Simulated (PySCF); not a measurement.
Radial density of Po (polonium, neutral)

revPBE, [Xe] 4f14 5d10 6s1 6p5, high-spin 3P determinant (an excited configuration). All numbers are calculated (PySCF 2.14, the spin-free X2C one-electron Hamiltonian (Gaussian nucleus), in aug-cc-pwCVTZ-DK3 with one added diffuse shell each of s, d, f type (12s10p9d6f1g, 138 functions)).

```json
{"r (bohr)": "0.0147", "4πr²ρ (e/bohr)": "110.1", "4πr²(ρα − ρβ)": "0.0060"}
{"r (bohr)": "0.0247", "4πr²ρ (e/bohr)": "110.1", "4πr²(ρα − ρβ)": "0.0152"}
{"r (bohr)": "0.0416", "4πr²ρ (e/bohr)": "156.7", "4πr²(ρα − ρβ)": "0.0288"}
{"r (bohr)": "0.0699", "4πr²ρ (e/bohr)": "134.1", "4πr²(ρα − ρβ)": "-0.0077"}
{"r (bohr)": "0.118", "4πr²ρ (e/bohr)": "145.8", "4πr²(ρα − ρβ)": "0.0525"}
{"r (bohr)": "0.198", "4πr²ρ (e/bohr)": "101.9", "4πr²(ρα − ρβ)": "0.0003"}
{"r (bohr)": "0.333", "4πr²ρ (e/bohr)": "103.0", "4πr²(ρα − ρβ)": "0.0779"}
{"r (bohr)": "0.560", "4πr²ρ (e/bohr)": "44.28", "4πr²(ρα − ρβ)": "0.1699"}
{"r (bohr)": "0.942", "4πr²ρ (e/bohr)": "24.32", "4πr²(ρα − ρβ)": "-0.0334"}
{"r (bohr)": "1.58", "4πr²ρ (e/bohr)": "7.087", "4πr²(ρα − ρβ)": "0.9418"}
{"r (bohr)": "2.66", "4πr²ρ (e/bohr)": "2.603", "4πr²(ρα − ρβ)": "0.7603"}
{"r (bohr)": "4.48", "4πr²ρ (e/bohr)": "0.3980", "4πr²(ρα − ρβ)": "0.0527"}
{"r (bohr)": "7.54", "4πr²ρ (e/bohr)": "0.009473", "4πr²(ρα − ρβ)": "-0.0005"}
```

Densities and radii are taken from the X2C orbitals without a picture-change correction, which distorts them close to the nucleus.

Spin-orbit coupling, absent here, splits the open shell strongly.

Question: Where is the radial spin density 4πr²(ρα − ρβ) most negative, and why is it negative at all?

Answer: Around r = 0.942 bohr, down to -0.0334 e/bohr: exchange with the open shell polarises the paired shells in an unrestricted calculation.
